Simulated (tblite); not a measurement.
Compound: C5H13NSSi.
Numbering: `[CH3:1][CH2:2][C:3]1([NH:4][SiH2:5][SH:6])[CH2:7][CH2:8]1` (hydrogens: H9, H10, H11 on C1; H12, H13 on C2; H14 on N4; H15, H16 on Si5; H17 on S6; H18, H19 on C7; H20, H21 on C8)

Structure optimised with GFN2-xTB, isolated species.

Problem. What internal coordinates does the optimisation give?

Solution. 
| bond | length (Å) | order |
| --- | --- | --- |
| C1–C2 | 1.526 | single |
| C2–C3 | 1.518 | single |
| C3–N4 | 1.428 | single |
| N4–Si5 | 1.704 | single |
| Si5–S6 | 2.153 | single |
| C3–C7 | 1.495 | single |
| C7–C8 | 1.503 | single |
| C3–C8 | 1.506 | single |
| C1–H9, C1–H10, C1–H11 | 1.087 | single |
| C2–H12, C2–H13 | 1.093 | single |
| N4–H14 | 1.010 | single |
| Si5–H15, Si5–H16 | 1.461 | single |
| S6–H17 | 1.324 | single |
| C7–H18, C8–H20 | 1.078 | single |
| C7–H19, C8–H21 | 1.079 | single |

Bonds in one row agree within 0.01 Å and their mean is given. Orders are formal, as drawn. A selection of angles:
| angle | degrees |
| --- | --- |
| C1–C2–C3 | 111.3 |
| C2–C3–N4 | 112.9 |
| C2–C3–C7 | 118.5 |
| C2–C3–C8 | 119.2 |
| N4–C3–C7 | 118.5 |
| N4–C3–C8 | 118.2 |
| C7–C3–C8 | 60.1 |
| C3–N4–Si5 | 127.3 |
| N4–Si5–S6 | 105.4 |
| C3–C7–C8 | 60.3 |
| H14–N4–C3 | 112.4 |
| H14–N4–Si5 | 120.2 |
| H17–S6–Si5 | 96.8 |

Dihedral angles: C1–C2–C3–N4 65° (synclinal); C2–C3–N4–Si5 -136° (anticlinal); C3–N4–Si5–S6 177° (antiperiplanar); C2–C3–C7–C8 -109° (anticlinal); C2–C3–C8–C7 108° (anticlinal); H17–S6–Si5–N4 75° (synclinal). The mirror-image conformer, all signs reversed, is as good.

The 3-membered ring C3–C7–C8 has internal angles of 59.6° to 60.3°. Of the pairs four or more bonds apart, Si5···H18 is among the closest relative to their van der Waals radii: 2.74 Å, 83 % of the sum of Bondi's values. S6 (sulfur bonded to Si and H) is bent (angle 96.8°). Si5 (SiH2 silicon) is distorted tetrahedral (angles from 104.5° to 114.7°). The C–C distances run from 1.495 Å (C3–C7, drawn single) to 1.526 Å (C1–C2, drawn single), a spread of 0.031 Å. N4 (silicon-bound nitrogen) is planar (angles 127.3°, 120.2° and 112.4°, sum 359.9°, 0.03 Å off the plane of its three neighbours).

Point group: C1 (no symmetry element, even within 0.4 Å). Its GFN2-xTB frequencies are all real (lowest 29 cm⁻¹). One conformer, not necessarily the lowest (C1–C2–C3–N4 65°, C2–C3–N4–Si5 -136°, C3–N4–Si5–S6 177°, N4–Si5–S6–H 75°). 3 starts were optimised and ended at 0.00, 0.18 and 1.64 kcal/mol (GFN2-xTB); the lowest of these is shown.

All values are computed, not measured.

Wall-clock times with 21 atoms in the input: GFN2-xTB harmonic vibrations run, 1.6 s; GFN2-xTB geometry optimisation, 2.8 s. They ran on one thread of Arm Neoverse N1. The times give a sense of scale, and aren't a controlled comparison. The hosts were shared with other jobs.
